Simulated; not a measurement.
Fractional charge and spin in the 6p shell of fermium: the spin-up occupation runs from 2 to 3 and the spin-down occupation from 2 to 3; the fullest corner is Fm+, [Hg] 5f(up 6, down 6) 7s(up 0.5, down 0.5) 6p(up 3, down 3). All-electron calculation, scalar-relativistic Kohn-Sham, r2SCAN, spin-polarised, spherical densities, finite nucleus; meta-GGA in the generalised Kohn-Sham scheme; Fermi nuclear charge, rms radius of each element as measured or else 0.836 A^(1/3) + 0.57 fm. Program: a radial shooting solver on a logarithmic mesh with Libxc functionals. Energy (eV) minus the two flat planes that join the four corners (they meet along the diagonal where the two added fractions sum to one electron); zero is where a piecewise linear energy would lie.

| down \ up | 2 | 2.25 | 2.5 | 2.75 | 3 |
|---|---|---|---|---|---|
| 2 | 0.000 | -1.114 | -1.481 | -1.107 | 0.000 |
| 2.25 | -1.114 | -1.400 | -0.950 | 0.229 | -1.037 |
| 2.5 | -1.481 | -0.950 | 0.306 | -0.889 | -1.376 |
| 2.75 | -1.107 | 0.229 | -0.889 | -1.304 | -1.026 |
| 3 | 0.000 | -1.037 | -1.376 | -1.026 | 0.000 |

Corners above the fullest one (they belong to Fm2+ and the next ion): (up 3, down 2) 38.029 eV, (up 2, down 3) 38.029 eV, (up 2, down 2) 88.725 eV. With half an added electron in each spin the energy lies 0.306 eV from the planes, and with half an added electron in spin up alone -1.481 eV. The planes are only a guide here: the flat-plane condition holds for ground states with one frontier orbital, while this shell lies below other occupied shells, so the corners above the fullest one are inner-hole states and not the ground states of those ions.

Timing: 15 timed runs behind this took 0.4 to 0.45 s of wall time each (median 0.42 s), on one thread (processor not recorded).
